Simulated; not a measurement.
Results of a calculation; reference values are marked as such.
Species: Sg4+. Configuration: [Rn] 5f14 6d2 (the NIST ground configuration). Level of theory: Dirac Kohn-Sham, BLYP, spin-unpolarised, spherical densities, point nucleus; open shells are shared between the two j in proportion to 2j + 1 (a radial shooting solver on a logarithmic mesh with Libxc functionals).

Radial electron density D(r) = 4 pi r^2 rho(r):

| r (bohr) | D(r) (e/bohr) |
|---|---|
| 0.001365 | 74.18 |
| 0.001835 | 97.48 |
| 0.002487 | 124.5 |
| 0.003371 | 151.5 |
| 0.004532 | 172.5 |
| 0.006142 | 182.4 |
| 0.008324 | 177.0 |
| 0.01119 | 162.4 |
| 0.01517 | 154.9 |
| 0.02056 | 172.0 |
| 0.02764 | 203.0 |
| 0.03745 | 209.5 |
| 0.05076 | 181.7 |
| 0.06825 | 180.8 |
| 0.09249 | 212.4 |
| 0.1254 | 181.9 |
| 0.1685 | 143.4 |
| 0.2284 | 163.4 |
| 0.3071 | 119.7 |
| 0.4162 | 65.17 |
| 0.564 | 62.51 |
| 0.7583 | 45.63 |
| 1.028 | 25.30 |
| 1.393 | 12.23 |
| 1.873 | 4.279 |
| 2.538 | 0.9557 |
| 3.44 | 0.1309 |
| 4.625 | 0.008143 |
| 6.267 | 0.0001159 |

D(r) has 5 maxima, at r = 0.00639, 0.0338, 0.0963, 0.230, 0.529 bohr, and minima at 0.0146, 0.0596, 0.167, 0.466 bohr, inside which lie 2.17, 10.70, 30.26, 63.72 electrons.

Timing: the calculation behind this took 0.3 s (wall time) on one thread (processor not recorded).
